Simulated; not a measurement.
Bk LII, configuration [Kr] 4d10 (the NIST ground configuration). All-electron calculation, Dirac Kohn-Sham, LB94 model potential, spin-unpolarised, spherical densities, finite nucleus; Fermi nuclear charge, rms radius 5.82 fm (estimated from 0.836 A^(1/3) + 0.57 fm). Program: a radial shooting solver on a logarithmic mesh with Libxc functionals.

Unscreened Slater integrals over Kohn-Sham orbitals (eV). Large and small components are both included.

integral          value
F0(4d5/2,4d5/2)  81.739
F2(4d5/2,4d5/2)  41.454
F4(4d5/2,4d5/2)  28.217
F0(4d5/2,4d3/2)  82.866
F2(4d5/2,4d3/2)  41.865
G2(4d5/2,4d3/2)  41.446
G4(4d5/2,4d3/2)  28.227
F0(4d5/2,4p3/2)  81.010
F2(4d5/2,4p3/2)  41.188
G1(4d5/2,4p3/2)  50.594
G3(4d5/2,4p3/2)  32.551
F0(4d5/2,4p1/2)  85.223
G3(4d5/2,4p1/2)  33.971
F0(4d3/2,4d3/2)  84.066
F2(4d3/2,4d3/2)  42.402
F0(4d3/2,4p3/2)  82.086
F2(4d3/2,4p3/2)  41.467
G1(4d3/2,4p3/2)  49.935
G3(4d3/2,4p3/2)  32.269
F0(4d3/2,4p1/2)  86.556
G1(4d3/2,4p1/2)  55.282
F0(4p3/2,4p3/2)  80.569
F2(4p3/2,4p3/2)  41.647
F0(4p3/2,4p1/2)  84.569
G2(4p3/2,4p1/2)  40.525
F0(4p1/2,4p1/2)  89.623

The run behind this needed 0.13 s of wall time on one thread (processor not recorded).
